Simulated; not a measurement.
Results of a calculation; reference values are marked as such.
Md20+, configuration [Hg] 5f1. Code: a radial shooting solver on a logarithmic mesh with Libxc functionals. Model: non-relativistic Kohn-Sham, LDA (Slater exchange, Perdew-Wang correlation), spin-unpolarised, spherical densities, point nucleus; relativity is left out, which matters for an element this heavy.

X-ray form factor f0, the Fourier transform of the density (f0(0) = 81):

sin(theta)/lambda (1/angstrom),f0 (electrons)
0.05,80.703
0.1,79.828
0.15,78.417
0.2,76.539
0.25,74.276
0.3,71.721
0.4,66.103
0.5,60.337
0.6,54.871
0.8,45.616
1,38.643
1.25,32.191
1.5,27.124
2,19.375

Timing: the run behind this took 0.13 s of wall time on one thread (processor not recorded).
